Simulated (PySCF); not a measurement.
**Spinor energies of At⁶⁰⁺ (astatine, charge +60)**

Start: [Ar] 3d7; 3d3/2 filled at m_j = -3/2, -1/2, +1/2, +3/2; 3d5/2 filled at m_j = +1/2, +3/2, +5/2. Calculated with PySCF 2.14 in an uncontracted even-tempered set (15 s from 19 bohr⁻², ratio 2.8; 13 p from 24 bohr⁻², ratio 2.8; 8 d from 24 bohr⁻², ratio 2.8; 3 f from 84 bohr⁻², ratio 3): generalised Hartree-Fock with the X2C-1e Hamiltonian and a Gaussian nucleus; one run each with spin-orbit coupling (SO) switched off, then screened by Boettger's factors.

| spinor shell | electrons | ε, spin-free (eV) | ε, screened SO (eV) | weight of nominal j (screened SO) | rms radius, screened SO (bohr) |
| --- | --- | --- | --- | --- | --- |
| 1s1/2 | 2 | -100297.5 | -100246.1 | 1.000 | 0.0172 |
| 2s1/2 | 2 | -21522.2 | -21504.0 | 1.000 | 0.0692 |
| 2p1/2 | 2 | -18925.6 | -20837.5 | 1.000 | 0.0583 |
| 2p3/2 | 4 | -18925.6 | -18199.1 | 1.000 | 0.0668 |
| 3s1/2 | 2 | -7938.3 | -7932.7 | 1.000 | 0.172 |
| 3p1/2 | 2 | -7176.7 | -7657.3 | 1.000 | 0.163 |
| 3d3/2 | 4 | -6512.5 | -6588.9 | 0.997 | 0.154 |
| 3d5/2 | 3 | -6512.5 | -6453.7 | 0.998 | 0.158 |

Where does 3p3/2 lie, and what is the 3p spin-orbit splitting (screened SO)?

At -6989.2 eV, 668.08 eV above 3p1/2.

```json
{"quantity": "E (hartree)", "spin-free": "-19504.26708", "screened SO": "-19556.51272"}
{"quantity": "M_J", "spin-free": "9/2", "screened SO": "9/2"}
{"quantity": "⟨J²⟩", "spin-free": "24.750", "screened SO": "24.750"}
{"quantity": "⟨L²⟩", "spin-free": "12.000", "screened SO": "16.425"}
{"quantity": "⟨S²⟩", "spin-free": "3.750", "screened SO": "2.491"}
```

Each row is a mean over spinors that exchange with the open shell spreads, by up to 48.119 eV (3p3/2).

Breit and QED terms are absent; they matter most for the inner s and p1/2 levels.

Densities and radii are taken from the X2C orbitals without a picture-change correction, which distorts them close to the nucleus.

Without spin-orbit coupling the j labels of p, d and f shells carry no meaning; the spin-free column gives the mean over the occupied spinors of each nl shell.

Timing: of two timed runs behind this, the shorter took 5.4 s of wall time and the longer 14 s, on one thread of Arm Neoverse V1. The hosts were shared, so the times are rough. Work shared with other runs, such as the integrals, isn't counted.
